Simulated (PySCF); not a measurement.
**Computed vibrations of [La(OCH3)2]+**

[La(OCH3)2]+ (singlet). PySCF 2.14.0, RKS PBE0, La lcecp-1-SVP with ECP46, O def2-SVP, C def2-SVP, H def2-SVP; non-relativistic Hamiltonian with scalar-relativistic core potentials where named; density fitting; no spin-orbit coupling. Central differences of gradients.

```xyz
11

La    0.0000    0.0000   -0.5428
O     1.6619    0.0000    0.6873
C     2.6139    0.0000    1.7209
H     3.6324    0.0000    1.3011
H     2.4958    0.8936    2.3545
H     2.4958   -0.8936    2.3545
O    -1.6619    0.0000    0.6873
C    -2.6139    0.0000    1.7209
H    -3.6324    0.0000    1.3011
H    -2.4958   -0.8936    2.3545
H    -2.4958    0.8936    2.3545
```

Run from Python with OMP_NUM_THREADS=2. Where DIIS fails, smearing, a level shift and second-order steps follow.
It took 110 s on 2 threads of Arm Neoverse V2, with other jobs on the host.

Q: What are the harmonic wavenumbers and infrared intensities?

A: Modes are labelled in C2v; negative numbers are unstable modes, those under 60 cm⁻¹ near the noise; a finer grid moves soft modes by up to 10 cm⁻¹.
```
cm⁻¹  km/mol  symmetry
 -31       –        a2
 -31       –        b2
  61     0.1        a1
 153    22.8        b1
 171     0.0        a2
 205    74.0        b2
 234    31.2        a1
 475   129.0        b1
 482    17.8        a1
1154   399.1        b1
1164    29.8        a1
1164     3.5        b2
1164     0.0        a2
1166   124.6        b1
1188   228.4        a1
1460    20.3        b1
1462     0.2        a1
1465     1.9        b1
1467    14.7        a1
1468     0.0        a2
1468    21.3        b2
3042    50.2        b1
3042    32.5        a1
3145     0.0        a2
3145    23.7        b2
3147    12.6        b1
3148     9.5        a1
```

Q: Is this a minimum?

A: Probably not: 2 unstable, though so soft as to be near the noise; the lowest moves the atoms so:
```
La   0.00  0.00  0.00
O    0.00 -0.01  0.00
C    0.00 -0.01  0.00
H    0.00  0.39  0.00
H   -0.26 -0.22  0.24
H    0.26 -0.22 -0.24
O    0.00  0.01  0.00
C    0.00  0.01  0.00
H    0.00 -0.39  0.00
H    0.26  0.22  0.24
H   -0.26  0.22 -0.24
```
